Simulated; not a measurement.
`O[SiH]([GeH3])[CH2][GaH2]` → `[GaH2][CH2][GeH3]` + `O[SiH]` at 500 K and 1 bar (silylene formation by 1,1-elimination).

Program: an electronic-structure code. Geometries: PBE0-D4/def2-TZVP. ΔE: electronic, gas phase. CBS: MP2 limit from def2 TZ/QZ plus the TZ coupled-cluster correction, frozen cores. This one scheme is used for every species. For Ga, Ge outer-core shells are correlated without core-valence functions, which leaves a few kJ/mol of doubt a bond. Scalar relativity is left out up to krypton. One conformer a species, not always the lowest. Close contacts that the SMILES don't draw, and that count in the energies: Ga···O 2.24 Å in `O[SiH]([GeH3])[CH2][GaH2]`.

| species | CCSD(T)/CBS energy (Eh) | H − E (kJ/mol) | S (J/(mol·K)) |
| --- | --- | --- | --- |
| `O[SiH]([GeH3])[CH2][GaH2]` | -4407.82293 | 295.7 | 523.1 |
| `[GaH2][CH2][GeH3]` | -4042.29238 | 210.1 | 415.8 |
| `O[SiH]` | -365.43832 | 75.8 | 267.5 |

H − E and S are ideal-gas, rigid-rotor, harmonic terms from PBE0-D4/def2-TZVP, for one conformer and one mirror image of each species. 1 Eh = 2625.50 kJ/mol, R = 8.31446 J/(mol·K).

Task: By hand: ΔE, ΔH, ΔS and ΔG.

Result: ΔE = (-4042.29238) + (-365.43832) − (-4407.82293) = 0.09223 Eh = 242.1 kJ/mol. Δ(H − E) = 210.1 + 75.8 − 295.7 = -9.8, so ΔH = 232.3 kJ/mol. ΔS = 415.8 + 267.5 − 523.1 = 160.2 J/(mol·K). ΔG = 232.3 − 500 × (160.2)/1000 = 152.2 kJ/mol.

Task: By hand: the equilibrium constant, and the temperature at which ΔG would vanish if ΔH and ΔS stayed fixed.

Result: log₁₀ K = −ΔG/(RT ln 10) = -15.9. ΔG = 0 at ΔH/ΔS = 1450 K.

The number of gas molecules changes by +1, which sets the sign of ΔS. A doubt of 5 kJ/mol in ΔE shifts log₁₀ K by 0.5 here. Other conformers and mirror images would add mixing entropy, several J/(mol·K) or more a flexible species. Modes under 60 cm⁻¹, often nearly free rotors, make the harmonic entropy too high. These are equilibria of isolated gas molecules and say nothing of rates. Largest T1 diagnostic: 0.016 (customary marks: 0.02 for closed shells, 0.045 for open ones).

Wall-clock times of runs on species here (4 to 14 atoms): PBE0-D4/def2-TZVP relaxation (3 runs), 2.1 to 50 s each on 2 to 4 threads, plus one NVIDIA H100 GPU for one of the runs; PBE0-D4/def2-TZVP vibrational analysis (3 runs), 6 s to 2.7 min each on 2 to 4 threads, plus one NVIDIA H100 GPU for one of the runs. They ran on various AMD EPYC and Arm Neoverse processors. The hosts and some GPUs were shared, so the times are rough. The program was a development build.
